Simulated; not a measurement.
Results of a calculation; reference values are marked as such.
Cf+, configuration [Rn] 5f10 7s1. Level of theory: Dirac Kohn-Sham, PBEsol, spin-unpolarised, spherical densities, point nucleus; open shells are shared between the two j in proportion to 2j + 1 (a radial shooting solver on a logarithmic mesh with Libxc functionals).

Unscreened Slater integrals over Kohn-Sham orbitals (cm^-1). Large and small components are both included.

integral          value
F0(7s1/2,7s1/2)   55551
F0(7s1/2,5f7/2)   70107
G3(7s1/2,5f7/2)  4412.5
F0(7s1/2,5f5/2)   70349
G3(7s1/2,5f5/2)  4029.2
F0(7s1/2,6p3/2)   67722
G1(7s1/2,6p3/2)  8812.8
F0(5f7/2,5f7/2)  165700
F2(5f7/2,5f7/2)   80320
F4(5f7/2,5f7/2)   51896
F6(5f7/2,5f7/2)   37921
F0(5f7/2,5f5/2)  168760
F2(5f7/2,5f5/2)   81993
F4(5f7/2,5f5/2)   53042
G2(5f7/2,5f5/2)   81865
G4(5f7/2,5f5/2)   52976
G6(5f7/2,5f5/2)   38738
F0(5f7/2,6p3/2)  129220
F2(5f7/2,6p3/2)   55396
G2(5f7/2,6p3/2)   36400
G4(5f7/2,6p3/2)   26570
F0(5f5/2,5f5/2)  171960
F2(5f5/2,5f5/2)   83829
F4(5f5/2,5f5/2)   54317
F0(5f5/2,6p3/2)  130590
F2(5f5/2,6p3/2)   54967
G2(5f5/2,6p3/2)   34788
G4(5f5/2,6p3/2)   25604
F0(6p3/2,6p3/2)  113980
F2(6p3/2,6p3/2)   61963

Timing: the calculation behind this needed 0.25 s on one thread (processor not recorded).
